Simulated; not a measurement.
The numbers below are computed, except where a source is named.
All-electron atom: Cf85+ in [Ne] 3s2 3p1. Level of theory: scalar-relativistic Kohn-Sham, SCAN, spin-polarised, spherical densities, finite nucleus; open shells are filled with parallel spins first (spin-orbit coupling, left out, can overturn this in heavy ions); meta-GGA in the generalised Kohn-Sham scheme; Fermi nuclear charge, rms radius 5.84 fm (estimated from 0.836 A^(1/3) + 0.57 fm) (a radial shooting solver on a logarithmic mesh with Libxc functionals).

Unscreened Slater integrals over Kohn-Sham orbitals (hartree). They are taken over the spin-up orbitals.

integral     value
F0(3p,3p)   7.0187
F2(3p,3p)   3.4778
F0(3p,3s)   7.0717
G1(3p,3s)   4.5910
F0(3p,2p)   9.2967
F2(3p,2p)   2.4357
G0(3p,2p)  0.99497
G2(3p,2p)   1.1026
F0(3p,2s)   9.1486
G1(3p,2s)  0.80133
F0(3s,3s)   7.1446
F0(3s,2p)   9.2954
G1(3s,2p)   1.0123
F0(3s,2s)   9.2204
G0(3s,2s)  0.82786
F0(2p,2p)   18.754
F2(2p,2p)   8.7926
F0(2p,2s)   18.031
G1(2p,2s)   10.562
F0(2s,2s)   17.650

Derived for the open shells (J is the average intra-shell exchange parameter used in DFT+U). 3p: J = F2/5 = 0.6956 hartree.

The run behind this took 0.14 s (wall time) on one thread (processor not recorded).
